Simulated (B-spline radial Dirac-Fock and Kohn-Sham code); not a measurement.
## Magnetic form factor of the 3d shell of Md⁷⁹⁺

System: mendelevium as Md⁷⁹⁺, configuration 1s2 2s2 2p6 3s2 3p6 3d4.

The run's input, task.json:

```json
{"items": [{
  "Z": 101,
  "q": 79,
  "cfg": [[1, 0, 2], [2, 0, 2], [2, 1, 6], [3, 0, 2], [3, 1, 6], [3, 2, 4]],
  "A": 258,
  "rrms": 5.8921,
  "do": ["scatter"],
  "s": [0.0, 0.05, 0.1, 0.15, 0.2, 0.25, 0.3, 0.35, 0.4, 0.45, 0.5, 0.6, 0.7, 0.8, 0.9, 1.0, 1.1, 1.2, 1.4, 1.6, 1.8, 2.0, 2.5, 3.0, 3.5, 4.0, 5.0, 6.0],
  "pz": [0, 0.1, 0.14, 0.21, 0.3, 0.43, 0.62, 0.89, 1.3, 1.8, 2.6, 3.8, 5.5, 7.9, 11.0, 16.0, 23.0, 34.0, 49.0, 70.0, 100.0],
  "hv_scatter": [1000, 5000, 8047.8, 17479.3, 20000, 50000, 200000, 500000]
}]}
```

Run with: `python xray_run.py task.json out`

The computed values come from a radial B-spline solver: Dirac-Fock orbitals of the configuration average with a finite nucleus. ⟨j_K⟩ is the integral of the 3d radial density with the spherical Bessel function j_K(4πsr), s = sin θ/λ.

```
s (Å⁻¹)    ⟨j0⟩    ⟨j2⟩    ⟨j4⟩
      0  1.0000  0.0000  0.0000
   0.05  0.9997  0.0001  0.0000
    0.1  0.9989  0.0005  0.0000
   0.15  0.9975  0.0010  0.0000
    0.2  0.9955  0.0018  0.0000
   0.25  0.9930  0.0028  0.0000
    0.3  0.9899  0.0040  0.0000
   0.35  0.9863  0.0055  0.0000
    0.4  0.9821  0.0071  0.0000
   0.45  0.9774  0.0090  0.0000
    0.5  0.9722  0.0111  0.0000
    0.6  0.9602  0.0158  0.0001
    0.7  0.9462  0.0213  0.0002
    0.8  0.9303  0.0275  0.0003
    0.9  0.9126  0.0343  0.0005
      1  0.8932  0.0417  0.0008
    1.1  0.8723  0.0496  0.0011
    1.2  0.8499  0.0579  0.0015
    1.4  0.8014  0.0757  0.0027
    1.6  0.7489  0.0943  0.0044
```

Radial moments of the shell: ⟨r²⟩ = 0.01532, ⟨r⁴⟩ = 0.0003924, ⟨r⁶⟩ = 1.511e-05 in powers of bohr.
